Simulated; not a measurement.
Reaction (ligand exchange at the Si–C bond): `BC[SiH](N)Cl` + `N[SiH](F)S` → `N[Si@H](F)S[Si@@H](N)Cl` + `BC`

Isolated molecules relaxed with PBE0-D4/def2-TZVP; ΔE leaves out vibrations. CBS: MP2 limit from def2 TZ/QZ plus the TZ coupled-cluster correction, frozen cores. This one scheme is used for every species. Functionals use def2-TZVPP. B3LYP here is the variant with VWN-RPA as its local correlation; programs differ in this. One conformer a species, not always the lowest.

Is it downhill or uphill in electronic energy at CCSD(T)/CBS, and by how much? (Estimate.)

The calculation gave: Downhill: ΔE = -10.6 kcal/mol.

What do these levels give: PBE-D4, PBE0-D4, B3LYP-D4, B2PLYP, PBE, r2SCAN, B3LYP, CCSD(T)/def2-TZVPP, MP2/def2-QZVPP, SCS-MP2/def2-QZVPP, HF/CBS(def2), CCSD/CBS(def2)? (Best estimate.)

The calculation gave: PBE-D4 -11.2, PBE0-D4 -11.5, B3LYP-D4 -11.7, B2PLYP -10.0, PBE -9.8, r2SCAN -10.9, B3LYP -9.4, CCSD(T)/def2-TZVPP -9.7, MP2/def2-QZVPP -11.3, SCS-MP2/def2-QZVPP -10.8, HF/CBS(def2) -10.2, CCSD/CBS(def2) -10.4 kcal/mol.

Largest T1 diagnostic among the species: 0.011.

The D4 term adds −2.3 kcal/mol with B3LYP and −1.3 kcal/mol with PBE0; it sums over pairs of atoms, weighted by their polarisabilities, and B3LYP, whose exchange is more repulsive, gets the larger term.

Wall times of runs on species here (7 to 13 atoms): PBE-D4/def2-TZVPP single point (4 runs), 1.5 to 11 s each on 2 to 4 threads, plus one NVIDIA H100 GPU for one of the runs; PBE0-D4/def2-TZVP vibrational analysis (2 runs), 38 to 95 s each on 2 threads. They ran on AMD EPYC 7R13 or Arm Neoverse V2 (where recorded). Some hosts and some GPUs were shared with other jobs. The program was a development build.
